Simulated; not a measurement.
C3H7BS can be A, `CB(C)C=S`, or B, `B1CCCS1`.

Isolated molecules relaxed with PBE0-D4/def2-TZVP; ΔE leaves out vibrations. CCSD(T)/CBS is the MP2 limit (def2-TZVPP, def2-QZVPP) plus CCSD(T) − MP2 in def2-TZVPP, frozen cores. DFT in def2-TZVPP. B3LYP here is the variant with VWN-RPA as its local correlation; programs differ in this. One conformer a species, not always the lowest.

(1) Which isomer does CCSD(T)/CBS put lower? Give the gap. (Best estimate.)

(2) Give E(B) − E(A) in kJ/mol with CCSD(T)/def2-TZVPP, MP2/def2-TZVPP, B2PLYP, PBE0-D4, B3LYP-D4, CCSD/def2-TZVPP, r2SCAN-D4. (An estimate is asked.)

Largest T1 diagnostic: 0.016.

## Answers

(1) The program gave: B, by 124.4 kJ/mol.

(2) Computed: CCSD(T)/def2-TZVPP -123.0, MP2/def2-TZVPP -133.8, B2PLYP -113.8, PBE0-D4 -137.6, B3LYP-D4 -109.4, CCSD/def2-TZVPP -124.1, r2SCAN-D4 -122.6. None reverses the order clearly.

From PBE to PBE0 (25 % exact exchange), in def2-TZVPP and without D4, E(B) − E(A) moves by −14.9 kJ/mol. The D4 term adds −4.8 kJ/mol with B3LYP and −1.9 kJ/mol with PBE0; it sums over pairs of atoms, weighted by their polarisabilities, and B3LYP, whose exchange is more repulsive, gets the larger term.

Wall-clock times of runs on species here (12 atoms): PBE0-D4/def2-TZVPP single point (2 runs), 3 to 3.1 s each; CCSD(T)/def2-TZVPP single point (2 runs), 2.8 to 3 min each. They ran on 4 threads of Arm Neoverse V1. The hosts were shared, so the times are rough. The program was a development build.
